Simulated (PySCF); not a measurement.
B3LYP has the VWN-RPA correlation part, as in Gaussian. 

Z-matrix (Å, degrees):
```
C
C 1 1.3319
H 2 1.0877 1 119.59
N 2 1.3888 3 113.65 1 -176.17
H 4 1.0073 2 114.74 3 -36.37
H 4 1.0087 5 111.48 2 132.41
H 1 1.0890 2 118.85 3 -179.86
C 1 1.4911 7 117.27 2 -178.93
H 8 1.0928 1 111.08 7 -179.55
H 8 1.0953 9 107.67 1 -122.73
H 8 1.0955 9 107.50 10 -114.57
```
Charge 0, spin multiplicity 1.

Problem. Predict the dipole moment, LUMO and S1 oscillator strength from B3LYP-D3(BJ)/def2-TZVP // PBE0-D4/def2-TZVP (PySCF).

Solution. 
| Property | Result |
|---|---|
| dipole moment | 1.35 D |
| LUMO | 0.85 eV |
| S1 oscillator strength | 0.008 |
